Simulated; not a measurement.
Results of a calculation; reference values are marked as such.
All-electron atom: Bk IV in [Rn] 5f6 6d1 7p1 (not the ground configuration).

Code: a radial shooting solver on a logarithmic mesh with Libxc functionals. Model: Dirac Kohn-Sham, BLYP, spin-unpolarised, spherical densities, finite nucleus; open shells fill j = l - 1/2 first; Fermi nuclear charge, rms radius 5.82 fm (estimated from 0.836 A^(1/3) + 0.57 fm).

Energy parts (hartree):
part                       energy
total                 -32198.1011
kinetic                40602.0034
electron-nucleus      -84046.5676
Hartree                11774.8674
exchange-correlation    -528.4043

Orbitals (lengths in bohr, moments of r in powers of bohr; <r^-3> diverges for s and p1/2):
orbital	occ.	eigenvalue (hartree)	<r^-3>	<r>	<1/r>	<r^2>
1s1/2	2	-4841.760	-	0.01260	135.0	0.0002249
2s1/2	2	-924.2127	-	0.05203	34.58	0.003282
2p1/2	2	-894.1236	-	0.04176	34.61	0.002229
2p3/2	4	-710.4863	42910	0.05270	24.24	0.003388
3s1/2	2	-238.3903	-	0.1358	12.50	0.02127
3p1/2	2	-224.3816	-	0.1271	12.43	0.01897
3p3/2	4	-181.4863	10900	0.1467	9.677	0.02503
3d3/2	4	-159.2444	1950	0.1260	9.582	0.01865
3d5/2	6	-150.8152	1452	0.1317	9.059	0.02024
4s1/2	2	-63.72112	-	0.2937	5.368	0.09752
4p1/2	2	-57.24895	-	0.2909	5.263	0.09650
4p3/2	4	-45.76569	2961	0.3288	4.319	0.1228
4d3/2	4	-35.46964	503.2	0.3234	4.144	0.1205
4d5/2	6	-33.39836	363.9	0.3344	3.960	0.1286
4f5/2	6	-19.83888	92.86	0.3189	3.713	0.1185
4f7/2	8	-19.27518	86.27	0.3242	3.644	0.1223
5s1/2	2	-15.66057	-	0.6013	2.424	0.4043
5p1/2	2	-13.03269	-	0.6208	2.314	0.4329
5p3/2	4	-10.12820	746.5	0.7000	1.958	0.5498
5d3/2	4	-6.25430	108.2	0.7685	1.744	0.6700
5d5/2	6	-5.81709	77.08	0.7953	1.673	0.7174
5f5/2	6	-1.59828	11.11	1.082	1.212	1.389
5f7/2	0	-1.53381	10.11	1.106	1.184	1.454
6s1/2	2	-3.36180	-	1.289	1.046	1.852
6p1/2	2	-2.54309	-	1.413	0.9434	2.235
6p3/2	4	-2.01458	130.9	1.625	0.7975	2.955
6d3/2	1	-1.06140	12.11	2.152	0.5911	5.243
6d5/2	0	-1.01325	8.462	2.237	0.5663	5.662
7p1/2	1	-0.78292	-	3.306	0.3848	12.13
7p3/2	0	-0.68822	24.79	3.696	0.3421	15.14

The highest occupied level is 7p1/2 at -21.304 eV. The configuration is held as typed, so some empty levels lie below it. The density falls to 0.001 e/bohr^3 at r = 4.31 bohr. The electron density at the nucleus is 9.456e+06 e/bohr^3.

Timing: the run behind this needed 0.18 s (wall time) on one thread (processor not recorded).
